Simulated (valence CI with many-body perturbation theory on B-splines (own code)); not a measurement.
E1 transitions of Fl108+

Method: relativistic CI+MBPT: four valence electrons over a frozen Dirac-Fock core [He], a basis of 11 s, 11 p, 9 d, 7 f, 5 g, 2 h, 1 i functions for each j, with the one-electron correlation potential Σ1, the two-electron term Σ2, the three-electron term Σ3, Breit, model QED; selected CI, second order for the rest (own B-spline code, finite nucleus).

The last digits are not significant, and no measured levels were compared; by estimate large intervals hold to a few tenths of a per cent, small ones and those within an open d or f shell to about a per cent. Among the levels kept, up to 320 cm⁻¹ of a level comes from second order outside the variational space, and about a tenth of that is noise between levels of different J, which matters for small intervals. The start configuration was taken from a lighter ion of the sequence.

Lines 151 to 200 of 285 in falling wavelength, among levels below 46856 eV, chosen from the strongest by gf and those to the six lowest levels. Wavelengths and rates use the calculated energies. Electric multipoles are in the length gauge, E1 and E2 with the static RPA response of the core. Weak lines are less certain than strong ones. Lines between different terms over intervals too small for the method are left out, as are lines whose strength nearly cancels. The highest levels of a list are the least certain.

Levels are named by their leading jj configuration (3d3/2^4 stands for four electrons in 3d with j = 3/2), which in mixed levels can hold well under half, so a name can repeat and another be missing. Letters in brackets count levels of one name in rising energy.

| λ vac (nm) | Upper | Lower | A (s⁻¹) | S (a.u.) with core polarisation | S without |
| --- | --- | --- | --- | --- | --- |
| 0.09324 | (2p1/2 2p3/2^3) J=2 | (2s 2p1/2 2p3/2^2) J=3 | 5.77e+14 | 1.15e-03 | 1.16e-03 |
| 0.09306 | (2p1/2 2p3/2^3) J=1 | (2s 2p1/2 2p3/2^2) J=2 [a] | 6.87e+14 | 8.20e-04 | 8.20e-04 |
| 0.06440 | (2s^2 2p1/2 3p1/2) J=1 | (2s 2p1/2^2 2p3/2) J=1 | 6.68e+11 | 2.64e-07 | 2.64e-07 |
| 0.06397 | (2s^2 2p1/2 3p1/2) J=0 | (2s 2p1/2^2 2p3/2) J=1 | 6.91e+13 | 8.93e-06 | 8.92e-06 |
| 0.06383 | (2s^2 2p1/2 3p1/2) J=1 | (2s 2p1/2^2 2p3/2) J=2 | 1.51e+12 | 5.81e-07 | 5.80e-07 |
| 0.06321 | (2s 2p1/2^2 3s) J=1 | (2s 2p1/2^2 2p3/2) J=1 | 4.04e+14 | 1.51e-04 | 1.51e-04 |
| 0.06313 | (2p1/2^2 2p3/2 3s) J=1 | (2p1/2^2 2p3/2^2) J=0 | 8.12e+14 | 3.02e-04 | 3.02e-04 |
| 0.06306 | (2s 2p1/2 2p3/2 3s) J=2 [b] | (2s 2p1/2 2p3/2^2) J=1 [b] | 7.50e+14 | 4.64e-04 | 4.64e-04 |
| 0.06303 | (2s 2p1/2 2p3/2 3s) J=1 [a] | (2s 2p1/2 2p3/2^2) J=0 | 5.97e+14 | 2.21e-04 | 2.21e-04 |
| 0.06289 | (2s 2p1/2^2 3s) J=0 | (2s 2p1/2^2 2p3/2) J=1 | 2.33e+15 | 2.86e-04 | 2.86e-04 |
| 0.06280 | (2p1/2^2 2p3/2 3s) J=2 | (2p1/2^2 2p3/2^2) J=2 | 1.23e+15 | 7.53e-04 | 7.53e-04 |
| 0.06274 | (2s^2 2p3/2 3s) J=1 | (2s^2 2p3/2^2) J=0 | 8.27e+14 | 3.02e-04 | 3.02e-04 |
| 0.06273 | (2p1/2^2 2p3/2 3s) J=1 | (2p1/2^2 2p3/2^2) J=2 | 2.03e+15 | 7.41e-04 | 7.41e-04 |
| 0.06269 | (2s 2p1/2 2p3/2 3s) J=1 [b] | (2s 2p1/2 2p3/2^2) J=1 [a] | 7.81e+14 | 2.85e-04 | 2.85e-04 |
| 0.06268 | (2s 2p1/2 2p3/2 3s) J=0 | (2s 2p1/2 2p3/2^2) J=1 [b] | 2.10e+15 | 2.55e-04 | 2.55e-04 |
| 0.06268 | (2s 2p1/2 2p3/2 3s) J=1 [b] | (2s 2p1/2 2p3/2^2) J=2 [b] | 1.71e+15 | 6.22e-04 | 6.22e-04 |
| 0.06266 | (2s 2p1/2^2 3s) J=1 | (2s 2p1/2^2 2p3/2) J=2 | 2.07e+15 | 7.56e-04 | 7.55e-04 |
| 0.06261 | (2s 2p1/2 2p3/2 3s) J=3 | (2s 2p1/2 2p3/2^2) J=3 | 1.11e+15 | 9.40e-04 | 9.40e-04 |
| 0.06261 | (2s 2p1/2^2 4d5/2) J=2 | (2s 2p1/2 2p3/2^2) J=2 [b] | 3.50e+14 | 2.12e-04 | 2.12e-04 |
| 0.06259 | (2s 2p1/2 2p3/2 3s) J=2 [a] | (2s 2p1/2 2p3/2^2) J=2 [a] | 1.11e+15 | 6.70e-04 | 6.70e-04 |
| 0.06259 | (2s^2 2p1/2 3s) J=1 | (2s^2 2p1/2 2p3/2) J=2 | 2.05e+15 | 7.45e-04 | 7.45e-04 |
| 0.06258 | (2s 2p1/2 2p3/2 3s) J=1 [c] | (2s 2p1/2 2p3/2^2) J=1 [a] | 7.97e+14 | 2.89e-04 | 2.89e-04 |
| 0.06258 | (2s 2p1/2 2p3/2 3s) J=2 [c] | (2s 2p1/2 2p3/2^2) J=2 [b] | 6.28e+14 | 3.80e-04 | 3.80e-04 |
| 0.06257 | (2s^2 2p1/2 3s) J=0 | (2s^2 2p1/2 2p3/2) J=1 | 2.47e+15 | 2.98e-04 | 2.98e-04 |
| 0.06257 | (2s^2 2p1/2 3s) J=1 | (2s^2 2p1/2 2p3/2) J=1 | 4.09e+14 | 1.48e-04 | 1.48e-04 |
| 0.06240 | (2s^2 2p3/2 3s) J=2 | (2s^2 2p3/2^2) J=2 | 1.21e+15 | 7.28e-04 | 7.28e-04 |
| 0.06240 | (2s 2p1/2 2p3/2 3s) J=2 [b] | (2s 2p1/2 2p3/2^2) J=3 | 1.75e+15 | 1.05e-03 | 1.05e-03 |
| 0.06239 | (2s 2p1/2 2p3/2 3s) J=1 [a] | (2s 2p1/2 2p3/2^2) J=2 [a] | 1.86e+15 | 6.69e-04 | 6.69e-04 |
| 0.06234 | (2s^2 2p3/2 3s) J=1 | (2s^2 2p3/2^2) J=2 | 2.06e+15 | 7.41e-04 | 7.41e-04 |
| 0.06229 | (2s^2 2p1/2 4d5/2) J=2 | (2s^2 2p3/2^2) J=2 | 2.70e+13 | 1.61e-05 | 1.61e-05 |
| 0.06189 | (2s 2p1/2^2 4p3/2) J=2 | (2s^2 2p3/2^2) J=2 | 3.40e+11 | 1.99e-07 | 1.99e-07 |
| 0.06105 | (2s 2p1/2 2p3/2 3p1/2) J=1 [a] | (2s^2 2p3/2^2) J=2 | 1.48e+12 | 5.00e-07 | 5.00e-07 |
| 0.06060 | (2s 2p1/2^2 3p1/2) J=1 | (2s^2 2p1/2 2p3/2) J=2 | 1.69e+12 | 5.57e-07 | 5.56e-07 |
| 0.06059 | (2s 2p1/2 2p3/2 3p1/2) J=2 [b] | (2s^2 2p3/2^2) J=2 | 4.41e+12 | 2.42e-06 | 2.42e-06 |
| 0.06055 | (2s 2p1/2^2 3p1/2) J=0 | (2s^2 2p1/2 2p3/2) J=1 | 1.26e+13 | 1.38e-06 | 1.38e-06 |
| 0.06048 | (2s 2p1/2 2p3/2 3p1/2) J=2 [c] | (2s^2 2p3/2^2) J=2 | 2.12e+12 | 1.15e-06 | 1.15e-06 |
| 0.06008 | (2s 2p1/2 2p3/2 3p1/2) J=1 [c] | (2s^2 2p3/2^2) J=2 | 6.83e+12 | 2.19e-06 | 2.19e-06 |
| 0.05396 | (2s^2 2p1/2 3p3/2) J=2 | (2s 2p1/2^2 2p3/2) J=1 | 8.73e+11 | 3.38e-07 | 3.38e-07 |
| 0.05257 | (2s 2p1/2^2 3d3/2) J=2 | (2s 2p1/2^2 2p3/2) J=1 | 1.24e+14 | 4.43e-05 | 4.43e-05 |
| 0.05256 | (2s 2p1/2^2 3d3/2) J=1 | (2s 2p1/2^2 2p3/2) J=1 | 1.23e+15 | 2.64e-04 | 2.64e-04 |
| 0.05218 | (2s 2p1/2^2 3d3/2) J=2 | (2s 2p1/2^2 2p3/2) J=2 | 1.43e+15 | 5.01e-04 | 5.01e-04 |
| 0.05218 | (2s 2p1/2^2 3d3/2) J=1 | (2s 2p1/2^2 2p3/2) J=2 | 2.56e+14 | 5.38e-05 | 5.38e-05 |
| 0.05215 | (2s^2 2p1/2 3d3/2) J=2 | (2s^2 2p1/2 2p3/2) J=2 | 1.39e+15 | 4.87e-04 | 4.87e-04 |
| 0.05214 | (2s^2 2p1/2 3d3/2) J=2 | (2s^2 2p1/2 2p3/2) J=1 | 1.56e+14 | 5.46e-05 | 5.46e-05 |
| 0.05210 | (2s^2 2p1/2 3d3/2) J=1 | (2s^2 2p1/2 2p3/2) J=2 | 2.52e+14 | 5.27e-05 | 5.27e-05 |
| 0.05208 | (2s^2 2p1/2 3d3/2) J=1 | (2s^2 2p1/2 2p3/2) J=1 | 1.29e+15 | 2.70e-04 | 2.70e-04 |
| 0.05132 | (2s 2p1/2^2 3p3/2) J=2 | (2s^2 2p1/2 2p3/2) J=2 | 1.40e+12 | 4.66e-07 | 4.66e-07 |
| 0.05130 | (2s 2p1/2^2 3p3/2) J=2 | (2s^2 2p1/2 2p3/2) J=1 | 1.60e+13 | 5.35e-06 | 5.35e-06 |
| 0.05128 | (2s 2p1/2^2 3p3/2) J=1 | (2s^2 2p1/2 2p3/2) J=2 | 7.39e+11 | 1.47e-07 | 1.47e-07 |
| 0.05126 | (2s 2p1/2^2 3p3/2) J=1 | (2s^2 2p1/2 2p3/2) J=1 | 2.62e+12 | 5.22e-07 | 5.22e-07 |

Time and hardware: the calculation behind this took 3.3 min of wall time on one thread of Intel Xeon Platinum 8375C (Ice Lake). The host was shared with other jobs, which can slow a run.
